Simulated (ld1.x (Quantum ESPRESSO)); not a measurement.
# lutetium (Lu): ultrasoft pseudisation with PBEsol, fully relativistic reference atom.

Input for ld1.x (Quantum ESPRESSO) 7.5:

```
&input
   title='Lu', zed=71., rel=2, dft='PBESOL', iswitch=3,
   config='[Xe] 4f14 5d1.5 6s1.5 6p0', rel_dist='average',
   nld=7, rlderiv=4.10, eminld=-3.0, emaxld=5.0, deld=0.02
 /
 &inputp
   pseudotype=3, tm=.true., lloc=-2, rcloc=1.35,
   nlcc=.false.,
   which_augfun='PSQ', rmatch_augfun_nc=.true.,
   file_pseudopw='Lu.UPF', file_wfcaegen='ae.wfc', file_wfcncgen='nc.wfc', file_beta='beta', file_chi='chi', file_wfcusgen='us.wfc'
 /
8
6S  1  0   1.50   0.00  2.45  3.35  0.0
6S  1  0   0.00   0.10  2.45  3.35  0.0
6P  2  1   0.00   0.00  2.95  3.80  0.0
6P  2  1   0.00   0.40  2.95  3.80  0.0
5D  3  2   1.50   0.00  2.40  3.20  0.0
5D  3  2   0.00   1.95  2.40  3.20  0.0
4F  4  3  14.00   0.00  0.65  0.80  0.0
4F  4  3   0.00   1.10  0.65  0.80  0.0
 &test
   configts(1)='4f14 5d1.5 6s1.5 6p0'
 /
```

Command:

```bash
ld1.x < Lu.in > Lu.out
```

Resulting log (shortened: banner, matrices, multipoles, cross overlaps and the repeated all-electron block are left out):

```
[... start of the log left out ...]

     Wfc 6P LC norm =  0.99998371 SC norm =  0.00001622 missing  0.00000007

     Wfc 6P LC norm =  0.99998631 SC norm =  0.00001186 missing  0.00000183

     Wfc 5D LC norm =  0.99993686 SC norm =  0.00006313 missing  0.00000001

     Wfc 5D LC norm =  0.99994413 SC norm =  0.00005453 missing  0.00000134

     Wfc 4F LC norm =  0.99922429 SC norm =  0.00077571 missing  0.00000000

     Wfc 4F LC norm =  0.99924543 SC norm =  0.00075457 missing  0.00000000
      Wfc-us  6S rcutus= 3.361  Estimated cut-off energy=     4.05 Ry
      Wfc-us  6S rcutus= 3.361  Estimated cut-off energy=     4.90 Ry
      Wfc-us  6P rcutus= 3.809  Estimated cut-off energy=     5.08 Ry
      Wfc-us  6P rcutus= 3.809  Estimated cut-off energy=     4.99 Ry
      Wfc-us  6P rcutus= 3.809  Estimated cut-off energy=     6.06 Ry
      Wfc-us  6P rcutus= 3.809  Estimated cut-off energy=     5.76 Ry
      Wfc-us  5D rcutus= 3.197  Estimated cut-off energy=    11.20 Ry
      Wfc-us  5D rcutus= 3.197  Estimated cut-off energy=    11.15 Ry
      Wfc-us  5D rcutus= 3.197  Estimated cut-off energy=    10.77 Ry
      Wfc-us  5D rcutus= 3.197  Estimated cut-off energy=    10.65 Ry
      Wfc-us  4F rcutus= 0.808  Estimated cut-off energy=   240.01 Ry
      Wfc-us  4F rcutus= 0.808  Estimated cut-off energy=   239.77 Ry
      Wfc-us  4F rcutus= 0.808  Estimated cut-off energy=   251.43 Ry
      Wfc-us  4F rcutus= 0.808  Estimated cut-off energy=   249.97 Ry

     Q pseudized with Bessel functions
     Expected ecutrho=    1360.5531 due to l1=  3   l2=  3

 %%%%%%%%%%%%%%%%%%%%%%%%%%%%%%%%%%%%%%%%%%%%%%%%%%%%%%%%%%%%%%%%%%%%%%%%%%%%%%
     Error in routine chargeps (1):
     negative rho
 %%%%%%%%%%%%%%%%%%%%%%%%%%%%%%%%%%%%%%%%%%%%%%%%%%%%%%%%%%%%%%%%%%%%%%%%%%%%%%

     stopping ...
```

The run stopped because the spherical valence density built from the smooth waves and the augmentation charge turned negative at some radius.

The run took about 0.3 s on one core of a shared server CPU.
